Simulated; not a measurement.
Sr IV, configuration [Ar] 3d10 4s2 4p5. All-electron calculation, scalar-relativistic Kohn-Sham, Wu-Cohen GGA, spin-polarised, spherical densities, point nucleus; open shells are filled with parallel spins first (spin-orbit coupling, left out, can overturn this in heavy ions). Program: a radial shooting solver on a logarithmic mesh with Libxc functionals.

Local quantities along the radius. ELF = 1/(1 + alpha^2) is the electron localisation function; alpha = (tau - tau_W)/tau_unif compares the Pauli kinetic energy density with that of the uniform gas (summed over spins). tau is taken from the large components.

```
   r/bohr * ELF (the largest magnitude, 1, reaches the edge; | marks zero)
 0.001515 |                                                      *
 0.001736 |                                                      *
 0.001989 |                                                      *
 0.002279 |                                                      *
 0.002611 |                                                      *
 0.002991 |                                                      *
 0.003427 |                                                      *
 0.003926 |                                                      *
 0.004498 |                                                      *
 0.005153 |                                                      *
 0.005904 |                                                      *
 0.006764 |                                                      *
 0.007749 |                                                      *
 0.008878 |                                                      *
  0.01017 |                                                      *
  0.01175 |                                                      *
  0.01346 |                                                      *
  0.01542 |                                                      *
  0.01767 |                                                     *
  0.02024 |                                                     *
  0.02319 |                                                    *
  0.02657 |                                                   *
  0.03044 |                                                *
  0.03487 |                                          *
  0.03995 |                                  *
  0.04577 |                        *
  0.05244 |                  *
  0.06008 |                *
  0.06883 |                  *
  0.07885 |                       *
  0.09034 |                               *
   0.1035 |                                      *
   0.1186 |                                         *
   0.1359 |                                          *
   0.1557 |                                       *
   0.1783 |                               *
   0.2043 |                    *
   0.2341 |              *
   0.2682 |               *
   0.3072 |                        *
    0.352 |                                  *
   0.4033 |                                        *
    0.462 |                                          *
   0.5293 |                                        *
   0.6064 |                                   *
   0.6948 |                        *
    0.796 |             *
   0.9193 |          *
    1.053 |                  *
    1.207 |                                 *
    1.382 |                                           *
    1.584 |                                             *
    1.815 |                                            *
    2.079 |                                      *
    2.382 |                            *
    2.729 |              *
    3.126 |    *
    3.582 |*
    4.104 *
    4.701 *
    5.386 *
```

On this mesh the ELF has minima near r = 0.060, 0.23, 0.92 bohr, which separate the shells, and maxima near 0.0015 (1.00), 0.14 (0.78), 0.46 (0.78), 1.6 (0.84).

Self-consistent cycle (total energy in hartree, residual of the potential): 1: -3168.904876, 1e+01; 2: -3174.518873, 5e+00; 3: -3176.700925, 5e-01; 4: -3176.716435, 3e-01; 5: -3176.725671, 1e-01; 6: -3176.726956, 4e-03; 7: -3176.726949, 2e-04; 8: -3176.726948, 2e-05; 9: -3176.726948, 8e-06; 10: -3176.726948, 3e-06; 11: -3176.726948, 6e-07; 12: -3176.726948, 4e-07; 13: -3176.726948, 5e-09.

Cost: the calculation behind this took 0.19 s on one thread (processor not recorded).
